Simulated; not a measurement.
The numbers below are computed, except where a source is named.
All-electron atom: Ag2+ in [Kr] 4d7 5d2 (not the ground configuration). Code: a radial shooting solver on a logarithmic mesh with Libxc functionals. Model: Dirac Kohn-Sham, BLYP, spin-unpolarised, spherical densities, finite nucleus; open shells are shared between the two j in proportion to 2j + 1; Fermi nuclear charge, rms radius 4.5454 fm.

X-ray form factor f0, the Fourier transform of the density (f0(0) = 45):

sin(theta)/lambda (1/angstrom)  f0 (electrons)
0.05                                    44.038
0.1                                     41.876
0.15                                    39.510
0.2                                     37.175
0.25                                    34.791
0.3                                     32.382
0.4                                     27.920
0.5                                     24.357
0.6                                     21.691
0.8                                     18.038
1                                       15.272
1.25                                    12.213
1.5                                      9.692
2                                        6.665

Timing: the run behind this took 0.11 s on one thread (processor not recorded).
